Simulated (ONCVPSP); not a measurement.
**As ONCV: all-electron and pseudo phase curves**

As, optimised norm-conserving Vanderbilt (ONCV), made with ONCVPSP 4.0.1 (PBE, scalar-relativistic). Core [Ar] 3d10, reference 4s2 4p3. Waves: 4s: rc 1.35 bohr, ncon 4, nbas 8, qcut 4.5 1/bohr, 2 projectors, debl 2 Ha; 4p: rc 1.55 bohr, ncon 5, nbas 9, qcut 5.6 1/bohr, 2 projectors, debl 2.7 Ha; d scattering state at 0.4 Ha: rc 1.65 bohr, ncon 4, nbas 9, qcut 6.6 1/bohr, 2 projectors, debl 4 Ha. Local part: polynomial inside 1.30 bohr (lpopt 5, dvloc0 0 Ha). Core correction: Teter function, fcfact 2.5, rcfact 1.55.

The phase is arctan(r·R′/R) of the radial function R(r), unwrapped; energies in Ha, scanned from -2 to 5 Ha. A pole is an energy at which the radial function vanishes at the test radius. The pseudo phase is shifted by a multiple of π to meet the all-electron one at the reference energy, and phase errors are pseudo minus all-electron; the curves can meet again beyond the range given. Levels narrower than the energy grid can be missing from the lists of poles.

```
channel  radius (bohr)  reference energy (Ha)  poles, all-electron  poles, pseudo  unbroken range about the reference energy with phases within 0.05 rad  phase error 1 Ha above the reference energy (rad)
      s           1.37                  -0.53                 none           none                                                        the whole range                                             -0.000
      p           1.57                  -0.19                 3.83           3.77                                                              below 4.9                                             -0.001
      d           1.67                   0.40          -1.39, 4.53     1.19, 4.53                                                            -0.3 to 0.7                                             -2.060
```

Note: ghosts flagged at negative energy: s at -248.9 eV; GHOST(+) flagged for p at 160.6 eV. A true bound ghost makes a file unfit for plane-wave use.

Phases in the s channel:

```tsv
E (Ha)	all-electron	pseudo
-1.98	0.771	0.770
-1.62	0.602	0.601
-1.26	0.367	0.367
-0.90	0.061	0.061
-0.54	-0.280	-0.280
-0.18	-0.589	-0.589
0.18	-0.826	-0.826
0.54	-0.997	-0.997
0.90	-1.120	-1.120
1.26	-1.211	-1.211
1.62	-1.280	-1.280
1.98	-1.335	-1.335
2.34	-1.379	-1.379
2.70	-1.415	-1.415
3.06	-1.446	-1.446
3.42	-1.473	-1.473
3.78	-1.496	-1.497
4.14	-1.517	-1.519
4.50	-1.537	-1.539
4.86	-1.555	-1.558
```

The ONCVPSP run behind this needed 3.7 s of wall time on one thread (processor not recorded).
